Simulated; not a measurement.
Reactions of H$_{4}$N$_{2}$OSW, SMILES `[NH2][W]([NH2])(=[O])=[S]`.

Isolated molecules relaxed with PBE0-D4/def2-TZVP; ΔE leaves out vibrations. CCSD(T)/CBS is the MP2 limit (def2-TZVPP, def2-QZVPP) plus CCSD(T) − MP2 in def2-TZVPP, frozen cores. Functionals use def2-TZVPP. B3LYP here is the variant with VWN-RPA as its local correlation; programs differ in this. def2 core potentials past Kr. For W, Y outer-core shells are correlated without core-valence functions, which leaves a few kJ/mol of doubt a bond. One conformer a species, not always the lowest.

```
                                                                                           reaction  B2PLYP (kcal/mol)  HF/CBS(def2) (kcal/mol)  CCSD/CBS(def2) (kcal/mol)  B3LYP-D4 (kcal/mol)
   `[NH2][W]([NH2])(=[O])=[S]` + `O[SiH]1[SiH2]S1` → `[NH2][W](=[O])([OH])=[S]` + `N[SiH]1[SiH2]S1`                3.1                      3.3                        3.7                  2.8
                    `[NH2][W]([NH2])(=[O])=[S]` + `C=C(O)F` → `[NH2][W](=[O])([F])=[S]` + `C=C(N)O`              -20.0                    -19.5                      -18.6                -19.5
`[NH2][W]([NH2])(=[O])=[S]` + `[F][Y]([Cl])[Cl]` → `[NH2][W](=[O])([F])=[S]` + `[NH2][Y]([Cl])[Cl]`               15.2                     16.8                       17.3                 15.8
                  `[NH2][W]([NH2])(=[O])=[S]` + `CB1OC1C` → `[CH3][W]([NH2])(=[O])=[S]` + `CC1OB1N`               -3.6                     -4.7                       -4.3                 -3.7
             `[NH2][W]([NH2])(=[O])=[S]` + `Cc1ccccc1O` → `[NH2][W](=[O])([OH])=[S]` + `Cc1ccccc1N`               -9.9                     -8.9                       -9.1                 -9.9
            `[NH2][W]([NH2])(=[O])=[S]` + `CO[SiH](N)N` → `C[O][W]([NH2])(=[O])=[S]` + `N[SiH](N)N`                1.5                      2.9                        2.9                  1.9
                    `[NH2][W]([NH2])(=[O])=[S]` + `COC1CO1` → `C[O][W]([NH2])(=[O])=[S]` + `NC1CO1`               -9.8                     -8.7                       -8.5                 -9.6
```

**Question.** Give the CCSD(T)/CBS values in the same order. (Estimate.)

**Answer.** The program gave: 3.7, -18.6, 17.1, -3.8, -9.2, 2.4, -8.8 kcal/mol.

Largest T1 diagnostic: 0.022, for `[NH2][W](=[O])([OH])=[S]`.

Wall times of runs on species here (4 to 17 atoms): PBE0-D4/def2-TZVPP single point (19 runs), 1.1 to 15 s each on 2 to 4 threads, plus one NVIDIA H100 GPU for 4 of the runs; CCSD(T)/def2-QZVPP single point, 16 s on one NVIDIA H100 GPU, with 2 threads; PBE0-D4/def2-TZVP relaxation (19 runs), 7 s to 2.2 min each on 2 to 4 threads, plus one NVIDIA H100 GPU for 4 of the runs; PBE0-D4/def2-TZVP vibrational analysis (15 runs), 16 s to 2.7 min each on 2 to 4 threads, plus one NVIDIA H100 GPU for 2 of the runs. They ran on various AMD EPYC, Arm Neoverse and Intel Xeon processors (where recorded). Some hosts and some GPUs were shared, so the times are rough. The program was a development build.
